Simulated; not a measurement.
BMe2(k2-BH4) (C₂H₁₀B₂): single points at one geometry.

```yaml
crystal:
  periodic: [false, false, false]
  atoms:
    - {symbol: B, position_ang: [0.042633, -0.037170, 0.030066]}
    - {symbol: B, position_ang: [-1.152693, 0.996098, -0.813390]}
    - {symbol: C, position_ang: [-0.233981, -0.484773, 1.521906]}
    - {symbol: C, position_ang: [1.355541, -0.484741, -0.730466]}
    - {symbol: H, position_ang: [-0.238175, -1.585413, 1.592379]}
    - {symbol: H, position_ang: [-1.181981, -0.112167, 1.935717]}
    - {symbol: H, position_ang: [0.584090, -0.141612, 2.177277]}
    - {symbol: H, position_ang: [1.416907, -1.585468, -0.763430]}
    - {symbol: H, position_ang: [2.247434, -0.147331, -0.176275]}
    - {symbol: H, position_ang: [1.430417, -0.107506, -1.760449]}
    - {symbol: H, position_ang: [-2.151505, 1.333858, -0.228438]}
    - {symbol: H, position_ang: [-0.936082, 1.334592, -1.950218]}
    - {symbol: H, position_ang: [-1.057873, -0.298016, -0.746990]}
    - {symbol: H, position_ang: [-0.124732, 1.319659, -0.087701]}
basis:
  gaussian: {orbitals: def2-TZVP, initial_orbitals: start.molden}
hamiltonian: {xc: {name: r2SCAN0}, dispersion: d4}
scf: {omitted_lower_state_checks: [starts]}
output: {orbitals: {seedname: orbitals}}
```

The file start.molden holds the orbitals of an earlier run on this structure, at another level or in another basis.

```sh
$ dft run in.yaml --threads 2 --pin off --events-out ev --progress --plain --max-ram 4352MiB
```

It prints (some lines left out):

```
Functional definition: r2SCAN0
  name "r2SCAN0"
  cite "Bursch, Neugebauer, Ehlert & Grimme, J. Chem. Phys. 156, 134105 (2022) doi:10.1063/5.0086040"
  cite "Furness, Kaplan, Ning, Perdew & Sun, J. Phys. Chem. Lett. 11, 8208 (2020) doi:10.1021/acs.jpclett.0c02405"
  cite "Furness, Kaplan, Ning, Perdew & Sun, J. Phys. Chem. Lett. 11, 9248 (2020) doi:10.1021/acs.jpclett.0c03077"
  parent r2scan
  parameter a = 0.25
  parameter k0 = 0.174
  parameter k1 = 0.065
  parameter a1 = 4.9479
  exchange = (1 - a)*r2scan_x(k0 = k0, k1 = k1, a1 = a1) + a*exact_x
  correlation = r2scan_c
these checks for a lower state are left out or cut short: starts
1138 factors; their error is unknown
mean field evaluation 1: about -3588.5834 eV, gradient 5.0e0 eV
mean field evaluation 2: about -3588.6097 eV, gradient 2.7e-2 eV
mean field evaluation 4: about -3588.6049 eV, gradient 1.6e-4 eV
mean field -3588.60487598 eV, -131.8787967487 hartree, gradient 1.6e-5 eV, S^2 0.000000; 0 other end points of the search recorded, 0 dependent functions left out
reference -3588.60488708 eV, -131.8787971563 hartree; 16, 16 occupied and 168, 168 virtual orbitals, 1138 factors
Total energy: -3588.67022147 eV, -131.8811981509 hartree
Checks for a lower state left out: starts
```

It took 4.6 s on 2 threads of Arm Neoverse V1 on a shared host.

First input, but with `gaussian: {orbitals: def2-SVP, initial_orbitals: start.molden}`, `hamiltonian: {xc: pbe0, dispersion: d4}` (abridged; 1.5 s):

```
Functional definition: PBE0
mean field -3582.56666058 eV, -131.6568964255 hartree, gradient 6.6e-5 eV, S^2 0.000000
Total energy: -3582.75334659 eV, -131.6637570097 hartree
Checks for a lower state left out: starts
```

The first input with `hamiltonian: {xc: {name: BHLYP}, dispersion: d4}` (abridged; 2.9 s):

```
Functional definition: BHLYP
mean field -3588.89905373 eV, -131.8896075813 hartree, gradient 8.2e-6 eV, S^2 0.000000
Total energy: -3589.14647137 eV, -131.8987000120 hartree
Checks for a lower state left out: starts
```

As the first input, with `hamiltonian: {xc: hse06, dispersion: d4}` (abridged; 3.1 s):

```
Functional definition: HSE06
mean field -3586.08620159 eV, -131.7862371718 hartree, gradient 9.7e-6 eV, S^2 0.000000
Total energy: -3586.25840142 eV, -131.7925653989 hartree
Checks for a lower state left out: starts
```

Geometry: PBE0-D4/def2-SVP.

HSE06 is defined as in plane-wave codes, on full-range PBE exchange.
